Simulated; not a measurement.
Two isomers of C2H6GeS: A = `S=C[CH2][GeH3]`, B = `C[CH]1[S][GeH2]1`.

Program: an electronic-structure code. Geometries: PBE0-D4/def2-TZVP. ΔE: electronic, gas phase. CCSD(T)/CBS adds triple-zeta CCSD(T) − MP2 to the extrapolated MP2 energy (def2 sets, frozen cores). Functionals use def2-TZVPP. B3LYP here is the variant with VWN-RPA as its local correlation; programs differ in this. For Ge outer-core shells are correlated without core-valence functions, which leaves a few kJ/mol of doubt a bond. Scalar relativity is left out up to krypton. One conformer a species, not always the lowest.

Question: Which is lower in electronic energy at CCSD(T)/CBS, and by how much? (Best estimate.)

Answer: Computed: B, by 55.0 kJ/mol.

Question: Give E(B) − E(A) in kJ/mol with B3LYP-D4, PBE-D4, PBE0-D4, MP2/def2-TZVPP, B2PLYP, B3LYP, HF/def2-TZVPP. (Best estimate.)

Answer: Computed: B3LYP-D4 -39.7, PBE-D4 -55.3, PBE0-D4 -61.4, MP2/def2-TZVPP -57.8, B2PLYP -43.7, B3LYP -38.4, HF/def2-TZVPP -31.4. None reverses the order clearly.

Largest T1 diagnostic: 0.015.

From PBE to PBE0 (25 % exact exchange), in def2-TZVPP and without D4, E(B) − E(A) moves by −6.3 kJ/mol. In def2-TZVPP, CCSD(T) changes the Hartree–Fock value by −15.4 kJ/mol (the triples alone add −0.2 kJ/mol) and MP2 changes it by −26.4 kJ/mol.

Wall times of runs on species here (10 atoms): PBE-D4/def2-TZVPP single point (2 runs), 3.2 to 4 s each; B3LYP-D4/def2-TZVPP single point (2 runs), 5.5 to 8 s each; PBE0-D4/def2-TZVP relaxation (2 runs), 25 to 41 s each; CCSD(T)/def2-TZVPP single point (2 runs), 2.4 to 3.7 min each. They ran on 4 threads of Arm Neoverse N1 or Arm Neoverse V1. The hosts were shared with other jobs. The program was a development build.
